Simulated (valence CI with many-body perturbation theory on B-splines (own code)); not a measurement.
Forbidden lines of Fr48+

Method: configuration interaction combined with many-body perturbation theory (CI+MBPT): three valence electrons over a frozen Dirac-Fock core [Kr], radial functions for each j: 9 s, 9 p, 10 d, 8 f, 5 g, 3 h, 1 i, with the one-electron correlation potential Σ1, the two-electron term Σ2, the three-electron term Σ3, Breit, model QED; selected CI, second order for the rest (own B-spline code, finite nucleus).

The last digits are not significant, and no measured levels were compared; by estimate large intervals hold to a few tenths of a per cent, small ones and those within an open d or f shell to about a per cent. Only levels of the ground parity were solved; by the run's estimate the other parity begins above the list, which can be wrong where configurations are misplaced.

Lines 1 to 50 of 51 in falling wavelength, among levels below 1186900 cm⁻¹, chosen from the decays that carry over 1 % of a level's rate. Wavelengths and rates use the calculated energies. Electric multipoles are in the length gauge, E1 and E2 with the static RPA response of the core. S is in atomic units (e²a₀⁴ for E2 and M2, e²a₀⁶ for E3), for M1 in squared Bohr magnetons. Weak lines are less certain than strong ones. Lines between different terms over intervals too small for the method are left out, as are lines whose strength nearly cancels. The highest levels of a list are the least certain.

Levels are named by their leading jj configuration (3d3/2^4 stands for four electrons in 3d with j = 3/2), which in mixed levels can hold well under half, so a name can repeat and another be missing. Letters in brackets count levels of one name in rising energy.

```
λ vac (nm)                      Upper                      Lower  Type   A (s⁻¹)  S (a.u.)
     237.4      (4d3/2^2 4d5/2) J=9/2  (4d3/2^2 4d5/2) J=5/2 [a]    E2  2.06e-04  1.39e-04
     237.0      (4d3/2^2 4d5/2) J=7/2  (4d3/2^2 4d5/2) J=5/2 [a]    M1  8.28e+02  3.27e+00
     107.0  (4d3/2^2 4d5/2) J=5/2 [b]      (4d3/2^2 4d5/2) J=7/2    M1  8.83e+02  2.41e-01
     88.16  (4d3/2^2 4d5/2) J=5/2 [b]      (4d3/2^2 4d5/2) J=3/2    M1  3.41e+03  5.19e-01
     73.72  (4d3/2^2 4d5/2) J=5/2 [b]  (4d3/2^2 4d5/2) J=5/2 [a]    M1  1.24e+03  1.11e-01
     39.07            (4d5/2^3) J=3/2  (4d3/2 4d5/2^2) J=3/2 [b]    M1  4.42e+04  3.91e-01
     38.98  (4d3/2 4d5/2^2) J=3/2 [a]  (4d3/2^2 4d5/2) J=5/2 [b]    M1  3.45e+04  3.03e-01
     36.86  (4d3/2 4d5/2^2) J=5/2 [a]  (4d3/2^2 4d5/2) J=5/2 [b]    M1  1.78e+05  1.98e+00
     33.75            (4d5/2^3) J=5/2  (4d3/2 4d5/2^2) J=3/2 [b]    M1  1.01e+05  8.67e-01
     32.32  (4d3/2 4d5/2^2) J=5/2 [b]  (4d3/2^2 4d5/2) J=5/2 [b]    M1  2.29e+05  1.72e+00
     32.20  (4d3/2 4d5/2^2) J=7/2 [b]  (4d3/2^2 4d5/2) J=5/2 [b]    M1  6.09e+04  6.03e-01
     31.95  (4d3/2 4d5/2^2) J=7/2 [a]      (4d3/2^2 4d5/2) J=7/2    M1  2.48e+05  2.40e+00
     31.58            (4d5/2^3) J=9/2     (4d3/2 4d5/2^2) J=11/2    M1  5.46e+04  6.37e-01
     31.25  (4d3/2^2 4d5/2) J=5/2 [a]            (4d3/2^3) J=3/2    M1  7.45e+05  5.06e+00
     29.97      (4d3/2 4d5/2^2) J=9/2      (4d3/2^2 4d5/2) J=7/2    M1  2.80e+05  2.80e+00
     29.97      (4d3/2 4d5/2^2) J=9/2      (4d3/2^2 4d5/2) J=9/2    M1  4.87e+05  4.86e+00
     29.77            (4d5/2^3) J=3/2  (4d3/2 4d5/2^2) J=5/2 [b]    M1  5.24e+04  2.05e-01
     29.22      (4d3/2^2 4d5/2) J=3/2            (4d3/2^3) J=3/2    M1  5.85e+05  2.16e+00
     28.73  (4d3/2 4d5/2^2) J=3/2 [a]      (4d3/2^2 4d5/2) J=1/2    M1  1.56e+05  5.49e-01
     28.21            (4d5/2^3) J=9/2      (4d3/2 4d5/2^2) J=9/2    M1  6.00e+05  4.99e+00
     28.15  (4d3/2 4d5/2^2) J=7/2 [a]  (4d3/2^2 4d5/2) J=5/2 [a]    M1  1.06e+06  7.00e+00
     27.76      (4d3/2 4d5/2^2) J=1/2      (4d3/2^2 4d5/2) J=1/2    M1  9.23e+05  1.47e+00
     27.61      (4d3/2^2 4d5/2) J=7/2            (4d3/2^3) J=3/2    E2  4.72e+02  5.41e-03
     27.46      (4d3/2^2 4d5/2) J=1/2            (4d3/2^3) J=3/2    M1  2.18e+05  3.35e-01
     27.42  (4d3/2 4d5/2^2) J=5/2 [a]      (4d3/2^2 4d5/2) J=7/2    M1  3.15e+04  1.44e-01
     27.03  (4d3/2 4d5/2^2) J=3/2 [a]      (4d3/2^2 4d5/2) J=3/2    M1  8.99e+05  2.63e+00
     26.92     (4d3/2 4d5/2^2) J=11/2      (4d3/2^2 4d5/2) J=9/2    M1  3.01e+05  2.61e+00
     26.74            (4d5/2^3) J=3/2  (4d3/2 4d5/2^2) J=5/2 [a]    M1  5.07e+05  1.44e+00
     26.67            (4d5/2^3) J=5/2  (4d3/2 4d5/2^2) J=7/2 [b]    M1  1.75e+05  7.36e-01
     26.66            (4d5/2^3) J=9/2  (4d3/2 4d5/2^2) J=7/2 [a]    M1  8.45e+05  5.94e+00
     26.58            (4d5/2^3) J=5/2  (4d3/2 4d5/2^2) J=5/2 [b]    M1  2.77e+05  1.16e+00
     26.55            (4d5/2^3) J=3/2      (4d3/2 4d5/2^2) J=1/2    M1  3.85e+05  1.07e+00
     26.17      (4d3/2 4d5/2^2) J=1/2      (4d3/2^2 4d5/2) J=3/2    M1  5.91e+04  7.85e-02
     25.99  (4d3/2 4d5/2^2) J=5/2 [a]      (4d3/2^2 4d5/2) J=3/2    M1  5.23e+05  2.04e+00
     25.73            (4d5/2^3) J=3/2  (4d3/2 4d5/2^2) J=3/2 [a]    M1  5.86e+05  1.48e+00
     25.68  (4d3/2 4d5/2^2) J=3/2 [b]  (4d3/2^2 4d5/2) J=5/2 [b]    M1  4.80e+05  1.21e+00
     25.50  (4d3/2 4d5/2^2) J=3/2 [a]  (4d3/2^2 4d5/2) J=5/2 [a]    M1  3.90e+05  9.59e-01
     24.82  (4d3/2 4d5/2^2) J=5/2 [b]      (4d3/2^2 4d5/2) J=7/2    M1  2.32e+05  7.88e-01
     24.75  (4d3/2 4d5/2^2) J=7/2 [b]      (4d3/2^2 4d5/2) J=7/2    M1  1.63e+05  7.34e-01
     24.74  (4d3/2 4d5/2^2) J=7/2 [b]      (4d3/2^2 4d5/2) J=9/2    M1  1.31e+05  5.88e-01
     24.57  (4d3/2 4d5/2^2) J=5/2 [a]  (4d3/2^2 4d5/2) J=5/2 [a]    M1  8.56e+04  2.83e-01
     24.14            (4d5/2^3) J=5/2  (4d3/2 4d5/2^2) J=5/2 [a]    M1  4.72e+05  1.48e+00
     23.31            (4d5/2^3) J=5/2  (4d3/2 4d5/2^2) J=3/2 [a]    M1  5.30e+05  1.49e+00
     22.47  (4d3/2 4d5/2^2) J=5/2 [b]  (4d3/2^2 4d5/2) J=5/2 [a]    M1  2.05e+04  5.18e-02
     22.41  (4d3/2 4d5/2^2) J=7/2 [b]  (4d3/2^2 4d5/2) J=5/2 [a]    M1  2.50e+04  8.34e-02
     21.95  (4d3/2^2 4d5/2) J=5/2 [b]            (4d3/2^3) J=3/2    M1  5.78e+04  1.36e-01
     21.95  (4d3/2^2 4d5/2) J=5/2 [b]            (4d3/2^3) J=3/2    E2  7.74e+02  2.11e-03
     21.46            (4d5/2^3) J=5/2  (4d3/2 4d5/2^2) J=7/2 [a]    M1  2.80e+05  6.15e-01
     20.80  (4d3/2 4d5/2^2) J=3/2 [b]      (4d3/2^2 4d5/2) J=1/2    M1  1.10e+04  1.47e-02
     19.89  (4d3/2 4d5/2^2) J=3/2 [b]      (4d3/2^2 4d5/2) J=3/2    M1  7.38e+04  8.61e-02
```

Timing: the calculation behind this took 65 s (wall time) on one thread of Arm Neoverse V1. The host was shared with other jobs.
